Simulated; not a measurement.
Values are calculated unless marked as measured or tabulated.
All-electron atom: Np V in [Rn] 5f3.

Level of theory: scalar-relativistic Kohn-Sham, SCAN, spin-polarised, spherical densities, finite nucleus; open shells are filled with parallel spins first (spin-orbit coupling, left out, can overturn this in heavy ions); meta-GGA in the generalised Kohn-Sham scheme; Fermi nuclear charge, rms radius 5.7436 fm (a radial shooting solver on a logarithmic mesh with Libxc functionals).

Energy parts (Ry):
total: -57500.1248
kinetic: 67843.2404
electron-nucleus: -145484.6315
Hartree: 21103.9770
exchange-correlation: -962.7107

Orbitals (lengths in bohr, moments of r in powers of bohr; <r^-3> diverges for s and p1/2; r(90%) holds 90 % of the orbital's charge):
| orbital | occ. | eigenvalue (Ry) | r(90%) | <r^-3> |
|---|---|---|---|---|
| 1s up | 1 | -8760.466 | 0.0249 | - |
| 1s down | 1 | -8760.467 | 0.0249 | - |
| 2s up | 1 | -1650.012 | 0.0881 | - |
| 2s down | 1 | -1650.011 | 0.0881 | - |
| 2p up | 3 | -1366.693 | 0.0862 | 49770 |
| 2p down | 3 | -1366.691 | 0.0862 | 49770 |
| 3s up | 1 | -421.5656 | 0.214 | - |
| 3s down | 1 | -421.5437 | 0.214 | - |
| 3p up | 3 | -342.7952 | 0.224 | 12130 |
| 3p down | 3 | -342.7705 | 0.224 | 12130 |
| 3d up | 5 | -275.2056 | 0.211 | 1332 |
| 3d down | 5 | -275.1839 | 0.211 | 1332 |
| 4s up | 1 | -110.9828 | 0.449 | - |
| 4s down | 1 | -110.9643 | 0.449 | - |
| 4p up | 3 | -85.16196 | 0.489 | 3208 |
| 4p down | 3 | -85.14446 | 0.489 | 3208 |
| 4d up | 5 | -59.39035 | 0.520 | 322.4 |
| 4d down | 5 | -59.36899 | 0.520 | 322.4 |
| 4f up | 7 | -32.32261 | 0.538 | 72.23 |
| 4f down | 7 | -32.28942 | 0.537 | 72.24 |
| 5s up | 1 | -27.14543 | 0.921 | - |
| 5s down | 1 | -27.08333 | 0.920 | - |
| 5p up | 3 | -19.13959 | 1.04 | 762.8 |
| 5p down | 3 | -19.05443 | 1.04 | 765.5 |
| 5d up | 5 | -10.70617 | 1.25 | 63.44 |
| 5d down | 5 | -10.58077 | 1.25 | 63.82 |
| 5f up | 3 | -3.10241 | 1.98 | 7.073 |
| 6s up | 1 | -6.45447 | 1.99 | - |
| 6s down | 1 | -6.39098 | 2.02 | - |
| 6p up | 3 | -4.43856 | 2.40 | 136.2 |
| 6p down | 3 | -4.37305 | 2.41 | 135.3 |

The highest occupied level is 5f up at -42.210 eV. Spin moment in Bohr magnetons: 3. The electron density at the nucleus is 7.463e+06 e/bohr^3 (large components only).

Empty levels of this run are not shown, since the potential may be unsettled where no density lies.

Cost: the run behind this needed 0.35 s (wall time) on one thread (processor not recorded).
